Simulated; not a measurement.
C3H7NSi can be A, `C=C[SiH]1CN1`, or B, `C=C=C(N)[SiH3]`.

Program: an electronic-structure code. Geometries: PBE0-D4/def2-TZVP. ΔE: electronic, gas phase. CBS: MP2 limit from def2 TZ/QZ plus the TZ coupled-cluster correction, frozen cores. Functionals use def2-TZVPP. B3LYP here is the variant with VWN-RPA as its local correlation; programs differ in this. Each species was taken in one conformer, which may not be the lowest.

(1) Which is lower in electronic energy at CCSD(T)/CBS, and by how much? (Estimate.)

(2) Give E(B) − E(A) in kcal/mol with B2PLYP, PBE0-D4, B3LYP, MP2/def2-TZVPP, CCSD/def2-TZVPP, ωB97M-V, r2SCAN-D4. (An estimate is asked.)

Largest T1 diagnostic: 0.013.

## Answers

(1) Computed: A, by 12.0 kcal/mol.

(2) The program gave: B2PLYP 9.3, PBE0-D4 10.9, B3LYP 7.2, MP2/def2-TZVPP 12.9, CCSD/def2-TZVPP 11.3, ωB97M-V 11.7, r2SCAN-D4 10.2. None reverses the order clearly.

In def2-TZVPP, CCSD(T) changes the Hartree–Fock value by +3.9 kcal/mol (the triples alone add −0.1 kcal/mol) and MP2 changes it by +5.5 kcal/mol. From PBE to PBE0 (25 % exact exchange), in def2-TZVPP and without D4, E(B) − E(A) moves by +1.9 kcal/mol.

Wall times of runs on species here (12 atoms): PBE0-D4/def2-TZVPP single point (2 runs), 1.1 to 2.3 s each; CCSD(T)/def2-TZVPP single point (2 runs), 39 to 87 s each. They ran on 4 threads of AMD EPYC 9R45 or Intel Xeon Platinum 8488C. The hosts were shared, so the times are rough. The program was a development build.
